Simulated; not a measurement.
Fr46+, configuration [Kr] 4d5. Method: Dirac Kohn-Sham, LB94 model potential, spin-unpolarised, spherical densities, finite nucleus; open shells fill j = l - 1/2 first; Fermi nuclear charge, rms radius 5.6951 fm; computed with a radial shooting solver on a logarithmic mesh with Libxc functionals.

Radial electron density D(r) = 4 pi r^2 rho(r):

r (bohr)  D(r) (e/bohr)
0.001816          37.52
0.002064          43.81
0.002346          50.84
0.002645          58.11
0.003006          66.51
0.003417          75.48
0.003883          84.83
0.004413          94.32
0.005016          103.6
0.005701          112.2
0.006479          119.8
0.007306          125.5
0.008303          129.6
0.009437          131.5
0.01073           131.0
0.01219           128.4
0.01385           124.4
0.01575           120.1
0.0179            116.9
0.02018           116.3
0.02293           119.3
0.02607           126.5
0.02963           137.2
0.03367           149.4
0.03827           159.9
0.04349           165.5
0.04943           164.0
0.05574           156.2
0.06335           144.1
0.072             133.2
0.08183           129.0
0.093             133.5
0.1057            143.4
0.1201            151.0
0.1365            147.6
0.154             131.4
0.175             104.5
0.1989            78.17
0.226             62.04
0.2569            58.01
0.292             59.39
0.3318            57.00
0.3771            46.62
0.4252            32.14
0.4833            17.38
0.5493            7.351
0.6243            2.376
0.7096           0.5709
0.8064          0.09865
0.9166          0.01180
1.042         0.0009350

D(r) has 4 maxima, at r = 0.00974, 0.0453, 0.124, 0.299 bohr, and minima at 0.0195, 0.0818, 0.255 bohr, inside which lie 2.05, 11.06, 29.55 electrons.

Timing: the calculation behind this took 0.18 s of wall time on one thread (processor not recorded).
